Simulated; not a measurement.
Program: an electronic-structure code.

The input (input.yaml):

```yaml
crystal:
  periodic: [false, false, false]
  atoms:
    - { symbol: Sn, position_ang: [-0.529708, -0.860217, -0.213052] }
    - { symbol: Cl, position_ang: [-0.775842, -1.240164, 2.067628] }
    - { symbol: Cl, position_ang: [1.748817, -0.767464, -0.674899] }
    - { symbol: Cl, position_ang: [-1.429876, 1.232362, -0.685407] }
    - { symbol: H, position_ang: [-1.2794, -2.059634, -1.1315] }
    - { symbol: Si, position_ang: [2.014824, 3.10731, 1.483001] }
    - { symbol: H, position_ang: [3.412937, 3.004921, 1.96305] }
    - { symbol: H, position_ang: [2.000918, 3.131437, 0.002702] }
    - { symbol: H, position_ang: [1.407281, 4.354669, 2.003544] }
    - { symbol: H, position_ang: [-0.379708, -0.760217, -0.213052] }
basis:
  gaussian: { orbitals: def2-SVP }
hamiltonian:
  xc: hf
neb:
  order_check: false
  images: 9
  f_tol: 0.05
  max_iterations: 8
  final_atoms:
    - { symbol: Sn, position_ang: [0.30717145, 0.42146114, -0.59532567] }
    - { symbol: Cl, position_ang: [0.07610839, 0.12056005, 3.5609229] }
    - { symbol: Cl, position_ang: [1.86235982, -0.56910149, -2.07203941] }
    - { symbol: Cl, position_ang: [-1.32601205, 1.42702462, -1.97408712] }
    - { symbol: H, position_ang: [-0.47433953, -0.86677011, 0.18233309] }
    - { symbol: Si, position_ang: [1.5332087, 2.3124897, 0.67653573] }
    - { symbol: H, position_ang: [2.59405309, 1.71942494, 1.51786945] }
    - { symbol: H, position_ang: [2.11933152, 3.21569417, -0.33438265] }
    - { symbol: H, position_ang: [0.557382, 3.03924314, 1.51583043] }
    - { symbol: H, position_ang: [0.5622386, 1.02727384, 4.31144425] }
  initial_path: idpp
```

Launched with:

```bash
$ dft run input.yaml --threads 2 --pin off --max-ram 3072MiB --backend cpu --events-out ev --progress --plain --runs-dir out
```

Problem. What happens when this is run, and what is wrong with the input?

Solution. The last atom was typed 0.18 Å from the first. The program accepted the input, but its numbers aren't properties of this system. The run was cut off at its time limit.

```
WARN: NEB end point (image 0): max|allowed force component| = 8.106e3 eV/Å (the criterion of neb.relax_end_points is 1.000e-2). That is over neb.f_tol: it is no minimum, so the barrier can be far off. Relax it first
NEB end point (image 10): max|allowed force component| = 2.210e-2 eV/Å (the criterion of neb.relax_end_points is 1.000e-2)
NEB iter   1: max|band force component| = 2.097e2 eV/Å  barrier→ = 0.0000 eV  barrier← = 1148.8123 eV  Δτ_max = 0.2000 Å  (491 SCF iters)
NEB iter   2: max|band force component| = 6.099e1 eV/Å  barrier→ = 0.0000 eV  barrier← = 1148.8123 eV  Δτ_max = 0.2000 Å  (306 SCF iters)
Error: SIGTERM received: run cancelled behind 392 evaluations of the mean field
```

Run time: the run behind this (10 atoms in its input) was stopped at its time limit after 90 s of wall time on 2 threads of Intel Xeon Platinum 8488C (Sapphire Rapids), with a peak memory of 0.36 GiB. The host was shared with other jobs. The program was a development build.
